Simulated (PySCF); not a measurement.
Cl2Hg, triplet, geometry from GFN2-xTB (such geometries of metal compounds can be far from the true shape) (a higher spin typed on purpose: for a closed-shell molecule this is an excited state) (core potentials on Cl, Hg).

PySCF was given this input:
```python
from pyscf import gto, scf, dft

mol = gto.M(
    atom='''
Hg   -0.52262276    0.06185863   -0.51025056
Cl    2.16280555    0.08435262    0.27273084
Cl    0.29659568   -0.37545207    2.12844827
''',
    basis='lanl2dz',
    ecp={'Cl': 'lanl2dz', 'Hg': 'lanl2dz'},
    spin=2,
    verbose=4,
)

mf = dft.UKS(mol)
mf.xc = 'lda,vwn'
mf = mf.density_fit(auxbasis='def2-universal-jkfit')
mf.kernel()
mf.analyze()
```

Give the <S^2> at the level DF-SVWN5/LANL2DZ run with PySCF.

2.001

Estimate the number of basis functions that DF-SVWN5/LANL2DZ returns for this input.

34

Give the dipole moment at the level DF-SVWN5/LANL2DZ.

4.24 D

These values belong to the state on which the SCF converged, which isn't shown to be the lowest.
